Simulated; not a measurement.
Species: the francium ion Fr84+. Configuration: [He] 2s0.5 3d0.5 (fractional occupations, a model configuration).

All-electron calculation, Dirac Kohn-Sham, PBE, spin-unpolarised, spherical densities, point nucleus; open shells fill j = l - 1/2 first. Program: a radial shooting solver on a logarithmic mesh with Libxc functionals.

Energy parts (eV):
total: -250639.13
kinetic: 323905.87
electron-nucleus: -577161.14
Hartree: 4571.05
exchange-correlation: -1954.90

Orbitals (lengths in bohr, moments of r in powers of bohr):
orbital	occ.	eigenvalue (eV)	<r^4>
1s1/2	2	-113342.5	2.553e-07
2s1/2	0.5	-28644.45	0.00003004
2p1/2	0	-28415.50	0.00001659
2p3/2	0	-25133.28	0.00002796
3s1/2	0	-12240.84	0.0007277
3d3/2	0.5	-11163.31	0.0004159
3d5/2	0	-10913.65	0.0004646
4d3/2	0	-6248.410	0.006098
4d5/2	0	-6142.139	0.006577
4f5/2	0	-6134.865	0.003422
4f7/2	0	-6084.905	0.003574

The highest occupied level is 3d3/2 at -11163.3 eV. The configuration is held as typed, so some empty levels lie below it. Summed over all electrons, <r^2> = 0.01063 bohr^2, which gives a Langevin (diamagnetic) susceptibility term of -0.00842 x 10^-6 cm^3/mol. The density falls to 0.001 e/bohr^3 at r = 0.37 bohr.

Cost: the run behind this took 0.04 s of wall time on one thread (processor not recorded).
